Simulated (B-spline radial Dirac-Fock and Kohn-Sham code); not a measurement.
Scattering functions of Db

System: the Db atom in the configuration [Rn] 5f14 6d4 7s1 (an excited configuration).

These are calculated numbers from a radial atomic solver; the model is Dirac-Fock densities. f₀ is the Fourier transform of the spherical electron density, S the Waller-Hartree incoherent function, and s = sin θ/λ. The electron scattering factor follows from the Mott-Bethe formula f_e = 0.023934 Å⁻¹·(Z − f₀)/s².

```
s (Å⁻¹)       f₀       S  f_e (Å)
      0  105.000   0.000        –
   0.06  102.866   2.621   14.189
   0.07  102.170   3.353   13.822
   0.08  101.409   4.100   13.430
    0.1   99.733   5.586   12.605
   0.11   98.839   6.311   12.187
   0.13   96.975   7.723   11.364
   0.16   94.073   9.768   10.216
   0.19   91.120  11.757    9.203
   0.22   88.163  13.686    8.326
   0.26   84.264  16.134    7.342
   0.31   79.534  18.989    6.342
   0.37   74.175  22.185    5.389
   0.44   68.479  25.682    4.515
   0.52   62.756  29.390    3.739
   0.61   57.260  33.222    3.071
   0.73   51.229  37.912    2.415
   0.86   45.984  42.539    1.910
   1.02   40.851  47.625    1.476
   1.21   36.019  52.987    1.128
   1.43   31.445  58.353    0.861
    1.7   26.699  63.566    0.648
   2.01   22.170  68.097    0.491
```

f₀ starts at the number of electrons, 105, and has fallen to half at s ≈ 0.70 Å⁻¹. The sum of ⟨r²⟩ over the electrons is 87.11 bohr². It fixes the forward electron scattering factor, f_e(0) = (a₀/3)Σ⟨r²⟩ = 15.366 Å.
